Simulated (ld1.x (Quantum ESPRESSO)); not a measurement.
**PBEsol PAW dataset for Cr (Z = 24), scalar-relativistic all-electron reference.**

Input for ld1.x (Quantum ESPRESSO) 7.5:

```
&input
   title='Cr', zed=24., rel=1, dft='PBESOL', iswitch=3,
   config='[Ar] 3d5 4s0.5 4p0 4f-2',
   nld=4, rlderiv=3.95, eminld=-3.0, emaxld=5.0, deld=0.02
 /
 &inputp
   pseudotype=3, lpaw=.true., tm=.true., lloc=-1, rcloc=3.40,
   nlcc=.true., new_core_ps=.true.,
   which_augfun='PSQ', rmatch_augfun_nc=.true.,
   file_pseudopw='Cr.UPF', file_wfcaegen='ae.wfc', file_wfcncgen='nc.wfc', file_beta='beta', file_chi='chi', file_wfcusgen='us.wfc'
 /
7
4S  1  0   0.50   0.00  2.25  2.75  0.0
4S  1  0   0.00  -0.05  2.25  2.75  0.0
4P  2  1   0.00   0.00  3.05  3.65  0.0
4P  2  1   0.00   0.35  3.05  3.65  0.0
3D  3  2   5.00   0.00  1.55  1.80  0.0
3D  3  2   0.00   0.75  1.55  1.80  0.0
4F  4  3  -2.00   0.05  2.75  3.00  0.0
 &test
   configts(1)='3d5 4s0.5 4p0'
 /
```

Command:

```bash
ld1.x < Cr.in > Cr.out
```

Output (shortened: banner, matrices, multipoles, cross overlaps and the repeated all-electron block are left out):

```
Program LD1 v.7.5

     !!!!!!!!!!!!!!!!!!! WARNING !!!!!!!!!!!!!!!!!!!!!!!
     Message from routine ld1_readin:
     US requires at least two energies per channel 4F
     !!!!!!!!!!!!!!!!!!!!!!!!!!!!!!!!!!!!!!!!!!!!!!!!!!!
     --------------------------- All-electron run ----------------------------

     Cr
     scalar relativistic calculation

     atomic number is 24.00
     dft =PBESOL   lsd =0 sic =0 latt =0  beta=0.20 tr2=1.0E-14
     Exchange-correlation= PBESOL
                           (   1   4  10   8   0   0   0)
     mesh =1183 r(mesh) =  99.18097 a.u. xmin = -7.00 dx = 0.01250
     1 Ry =  13.60569312 eV, c = 137.03599908

     n l     nl                  e(Ry)          e(Ha)          e(eV)
     1 0     1S 1( 2.00)      -431.9992      -215.9996     -5877.6479
     2 0     2S 1( 2.00)       -49.2082       -24.6041      -669.5112
     2 1     2P 1( 6.00)       -41.4144       -20.7072      -563.4721
     3 0     3S 1( 2.00)        -5.6633        -2.8317       -77.0532
     3 1     3P 1( 6.00)        -3.5750        -1.7875       -48.6404
     3 2     3D 1( 5.00)        -0.4567        -0.2284        -6.2144
     4 0     4S 1( 0.50)        -0.5032        -0.2516        -6.8467
     4 1     4P 1( 0.00)        -0.2427        -0.1213        -3.3016

     final scf error:  5.0E-15 reached in  27 iterations

     Etot =   -2098.708153 Ry,   -1049.354077 Ha,  -28554.379090 eV

     Ekin =    2119.698057 Ry,    1059.849028 Ha,   28839.961274 eV
     Encl =   -5005.286446 Ry,   -2502.643223 Ha,  -68100.391374 eV
     Eh   =     881.787862 Ry,     440.893931 Ha,   11997.335050 eV
     Exc  =     -94.907626 Ry,     -47.453813 Ha,   -1291.284040 eV

     normalization and overlap integrals

     s(1S/1S) =  1.000000  <r> =   0.0636  <r2> =    0.0054  r(max) =   0.0417
     s(2S/2S) =  1.000000  <r> =   0.2934  <r2> =    0.1017  r(max) =   0.2428
     s(2P/2P) =  1.000000  <r> =   0.2600  <r2> =    0.0832  r(max) =   0.1988
     s(3S/3S) =  1.000000  <r> =   0.9034  <r2> =    0.9436  r(max) =   0.7764
     s(3P/3P) =  1.000000  <r> =   0.9678  <r2> =    1.1082  r(max) =   0.7961
     s(3D/3D) =  1.000000  <r> =   1.4610  <r2> =    2.9802  r(max) =   0.8369
     s(4S/4S) =  1.000000  <r> =   3.2188  <r2> =   11.9578  r(max) =   2.6763
     s(4P/4P) =  1.000000  <r> =   4.3721  <r2> =   22.3609  r(max) =   3.4797

     ------------------------ End of All-electron run ------------------------

     --------------------- Generating PAW atomic setup --------------------

      Generating local potential from pseudized AE potential:
      Matching radius rcloc =   3.4000

      Local pseudo, rcloc= 3.394 Estimated cut-off energy=     2.03 Ry

      Computing core charge for nlcc:

       r > 1.19 : true rho core
      Core charge pseudized with two Bessel functions
      Integrated core pseudo-charge :  10.24
      Wfc-us  4S rcutus= 2.779  Estimated cut-off energy=     5.83 Ry
      Wfc-us  4S rcutus= 2.779  Estimated cut-off energy=     6.66 Ry
      Wfc-us  4P rcutus= 3.658  Estimated cut-off energy=     5.63 Ry
      Wfc-us  4P rcutus= 3.658  Estimated cut-off energy=     7.37 Ry
      Wfc-us  3D rcutus= 1.817  Estimated cut-off energy=    34.91 Ry
      Wfc-us  3D rcutus= 1.817  Estimated cut-off energy=    57.84 Ry
      Wfc-us  4F rcutus= 2.995  Estimated cut-off energy=    15.53 Ry

     Required augmentation: PSQ   radius:    3.650000

     Q pseudized with Bessel functions
     Expected ecutrho=     209.4920 due to l1=  2   l2=  3

     Estimated PAW energy = -106.783549 Ryd

     ------------------- End of pseudopotential generation -------------------

     Computing logarithmic derivative in   3.96782
     Computing logarithmic derivative in   3.96782
     Computing the partial wave expansion
     R is outside the sphere for l=    0 j= 0.00
     R is outside the sphere for l=    0 j= 0.00
     R is outside the sphere for l=    1 j= 0.00
     R is outside the sphere for l=    1 j= 0.00
     R is outside the sphere for l=    2 j= 0.00
     R is outside the sphere for l=    2 j= 0.00
     R is outside the sphere for l=    3 j= 0.00

     ---------------------- Testing the pseudopotential ----------------------

     Cr
     scalar relativistic calculation

     atomic number is 24.00   valence charge is  6.00
     dft = SLA  PW   PSX  PSC   lsd =0 sic =0 latt =0  beta=0.20 tr2=1.0E-14
     mesh =1183 r(mesh) =  99.18097 xmin = -7.00 dx = 0.01250

     n l     nl             e AE (Ry)        e PS (Ry)    De AE-PS (Ry)
     3 2     3D   1( 5.00)       -0.45675       -0.45675        0.00000
     1 0     4S   1( 0.50)       -0.50322       -0.50322        0.00000
     2 1     4P   1( 0.00)       -0.24266       -0.24266        0.00000

     eps = 1.1E-15  iter =  4

     Etot =   -2098.708153 Ry,   -1049.354077 Ha,  -28554.379090 eV
     Etotps =  -106.783549 Ry,     -53.391775 Ha,   -1452.864203 eV

     Ekin =      48.707158 Ry,      24.353579 Ha,     662.694649 eV
     Encl =     -78.770760 Ry,     -39.385380 Ha,   -1071.730782 eV
     Ehrt =      18.187677 Ry,       9.093838 Ha,     247.455948 eV
     Ecxc =     -94.907625 Ry,     -47.453812 Ha,   -1291.284018 eV
     (Ecc =     -17.659829 Ry,      -8.829915 Ha,    -240.274220 eV)

     ---------------------- End of pseudopotential test ----------------------
```

Generation and configuration tests took about 1.6 s on one core of a shared server CPU.

Transferability test of the new file with ld1.x, input:

```
&input
   title='Cr', zed=24., rel=1, dft='PBESOL', iswitch=2,
   config='[Ar] 3d5 4s0.5 4p0 4f-2'
 /
 &test
   file_pseudo='Cr.UPF', nconf=8,
   configts(1)='3d5 4s0.5 4p0',
   configts(2)='3d5 4s1 4p0',
   configts(3)='3d5 4s0 4p0',
   configts(4)='3d4 4s0 4p0',
   configts(5)='3d4 4s1 4p1',
   configts(6)='3d5.5 4s0.5 4p0',
   configts(7)='3d6 4s0 4p0',
   configts(8)='3d5 4s0 4p1'
 /
```

```bash
ld1.x < Cr.test.in > Cr.test.out
```

Pseudopotential blocks of its output, shortened (energy terms left out; the distinct warnings before each block abridged to one line each):

```
     ---------------------- Testing the pseudopotential ----------------------

     n l     nl             e AE (Ry)        e PS (Ry)    De AE-PS (Ry)
     3 2     3D   1( 5.00)       -0.45675       -0.45675        0.00000
     1 0     4S   1( 0.50)       -0.50322       -0.50322        0.00000
     2 1     4P   1( 0.00)       -0.24266       -0.24266        0.00000

     eps = 1.1E-15  iter =  4

     Etot =   -2098.708153 Ry,   -1049.354077 Ha,  -28554.379090 eV
     Etotps =  -106.783549 Ry,     -53.391775 Ha,   -1452.864203 eV

     ---------------------- End of pseudopotential test ----------------------

          ---------------------- Testing the pseudopotential ----------------------

     n l     nl             e AE (Ry)        e PS (Ry)    De AE-PS (Ry)
     3 2     3D   1( 5.00)       -0.21523       -0.21596        0.00073
     1 0     4S   1( 1.00)       -0.29513       -0.29457       -0.00056
     2 1     4P   1( 0.00)       -0.07013       -0.06985       -0.00028

     eps = 2.7E-16  iter =  9

     Etot =   -2098.907094 Ry,   -1049.453547 Ha,  -28557.085811 eV
     Etotps =  -106.982369 Ry,     -53.491185 Ha,   -1455.569283 eV
     dEtot_ae =      -0.198940 Ry
     dEtot_ps =      -0.198820 Ry,   Delta E=      -0.000121 Ry

     ---------------------- End of pseudopotential test ----------------------

          ---------------------- Testing the pseudopotential ----------------------

     n l     nl             e AE (Ry)        e PS (Ry)    De AE-PS (Ry)
     3 2     3D   1( 5.00)       -0.72348       -0.72251       -0.00097
     1 0     4S   1( 0.00)       -0.72336       -0.72411        0.00076
     2 1     4P   1( 0.00)       -0.43085       -0.43142        0.00057

     eps = 1.2E-16  iter =  8

     Etot =   -2098.401970 Ry,   -1049.200985 Ha,  -28550.213258 eV
     Etotps =  -106.477148 Ry,     -53.238574 Ha,   -1448.695396 eV
     dEtot_ae =       0.306183 Ry
     dEtot_ps =       0.306402 Ry,   Delta E=      -0.000219 Ry

     ---------------------- End of pseudopotential test ----------------------

          Warning: n=3, l=2 expected 0 nodes, found 1
     ---------------------- Testing the pseudopotential ----------------------

     n l     nl             e AE (Ry)        e PS (Ry)    De AE-PS (Ry)
     3 2     3D   1( 4.00)       -1.67673       -1.70407        0.02734  !
     1 0     4S   1( 0.00)       -1.35405       -1.35782        0.00377
     2 1     4P   1( 0.00)       -0.97237       -0.97561        0.00325

     eps = 9.3E-17  iter =  9

     Etot =   -2097.224933 Ry,   -1048.612467 Ha,  -28534.198853 eV
     Etotps =  -105.291242 Ry,     -52.645621 Ha,   -1432.560330 eV
     dEtot_ae =       1.483220 Ry
     dEtot_ps =       1.492307 Ry,   Delta E=      -0.009087 Ry

     ---------------------- End of pseudopotential test ----------------------

          ---------------------- Testing the pseudopotential ----------------------

     n l     nl             e AE (Ry)        e PS (Ry)    De AE-PS (Ry)
     3 2     3D   1( 4.00)       -0.54787       -0.56562        0.01776  !
     1 0     4S   1( 1.00)       -0.42843       -0.42793       -0.00050
     2 1     4P   1( 1.00)       -0.15516       -0.15476       -0.00040

     eps = 5.0E-15  iter = 12

     Etot =   -2098.647195 Ry,   -1049.323598 Ha,  -28553.549710 eV
     Etotps =  -106.714916 Ry,     -53.357458 Ha,   -1451.930396 eV
     dEtot_ae =       0.060958 Ry
     dEtot_ps =       0.068634 Ry,   Delta E=      -0.007675 Ry

     ---------------------- End of pseudopotential test ----------------------

          ---------------------- Testing the pseudopotential ----------------------

     n l     nl             e AE (Ry)        e PS (Ry)    De AE-PS (Ry)
     3 2     3D   1( 5.50)       -0.14277       -0.14240       -0.00037
     1 0     4S   1( 0.50)       -0.27253       -0.27338        0.00085
     2 1     4P   1( 0.00)       -0.06094       -0.06152        0.00058

     eps = 3.5E-15  iter = 10

     Etot =   -2098.853951 Ry,   -1049.426976 Ha,  -28556.362771 eV
     Etotps =  -106.929111 Ry,     -53.464555 Ha,   -1454.844665 eV
     dEtot_ae =      -0.145798 Ry
     dEtot_ps =      -0.145561 Ry,   Delta E=      -0.000237 Ry

     ---------------------- End of pseudopotential test ----------------------

          ---------------------- Testing the pseudopotential ----------------------

     n l     nl             e AE (Ry)        e PS (Ry)    De AE-PS (Ry)
     3 2     3D   1( 6.00)       -0.09639       -0.09699        0.00060
     1 0     4S   1( 0.00)       -0.25962       -0.26237        0.00275
     2 1     4P   1( 0.00)       -0.05825       -0.06001        0.00176

     eps = 7.4E-15  iter = 23

     Etot =   -2098.780141 Ry,   -1049.390070 Ha,  -28555.358530 eV
     Etotps =  -106.854381 Ry,     -53.427191 Ha,   -1453.827920 eV
     dEtot_ae =      -0.071987 Ry
     dEtot_ps =      -0.070832 Ry,   Delta E=      -0.001156 Ry

     ---------------------- End of pseudopotential test ----------------------

          ---------------------- Testing the pseudopotential ----------------------

     n l     nl             e AE (Ry)        e PS (Ry)    De AE-PS (Ry)
     3 2     3D   1( 5.00)       -0.31487       -0.31519        0.00032
     1 0     4S   1( 0.00)       -0.36355       -0.36352       -0.00003
     2 1     4P   1( 1.00)       -0.12683       -0.12681       -0.00003

     eps = 1.6E-15  iter = 11

     Etot =   -2098.676089 Ry,   -1049.338045 Ha,  -28553.942833 eV
     Etotps =  -106.751472 Ry,     -53.375736 Ha,   -1452.427763 eV
     dEtot_ae =       0.032064 Ry
     dEtot_ps =       0.032078 Ry,   Delta E=      -0.000013 Ry

     ---------------------- End of pseudopotential test ----------------------
```
